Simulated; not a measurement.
Values are calculated unless marked as measured or tabulated.
Q: Valence configurations of Mt (all share [Rn]). Code: a radial shooting solver on a logarithmic mesh with Libxc functionals. Model: scalar-relativistic Kohn-Sham, PBEsol, spin-unpolarised, spherical densities, finite nucleus; Fermi nuclear charge, rms radius 6.02 fm (estimated from 0.836 A^(1/3) + 0.57 fm). Order these by energy: 5f14 6d7 7s2; 5f12 6d7 7s2 7p2; 5f14 6d7 7s1 7p1; 5f14 6d5 7s2 7p2; 5f14 6d5 7s1.5 7p2.5; 5f11 6d8 7s2 7p2; 5f12 6d9 7s2; 5f13 6d7 7s2 7p1; 5f10 6d8 7s2 7p3; 5f13 6d8 7s2.

A: From the lowest, in eV above it: 5f14 6d7 7s2 0.000; 5f14 6d7 7s1 7p1 7.457; 5f14 6d5 7s2 7p2 13.540; 5f14 6d5 7s1.5 7p2.5 18.149; 5f13 6d8 7s2 46.655; 5f13 6d7 7s2 7p1 53.475; 5f12 6d9 7s2 98.409; 5f12 6d7 7s2 7p2 116.05; 5f11 6d8 7s2 7p2 174.98; 5f10 6d8 7s2 7p3 253.31. A standard periodic table (an extrapolation for this element) lists [Rn] 5f14 6d7 7s2 as the ground configuration; this level of theory agrees among the configurations tried. The energies are those of spherical spin-averaged densities, not of single terms.

Timing: 10 timed runs behind this took 0.2 to 0.22 s of wall time each (median 0.21 s), on one thread (processor not recorded).
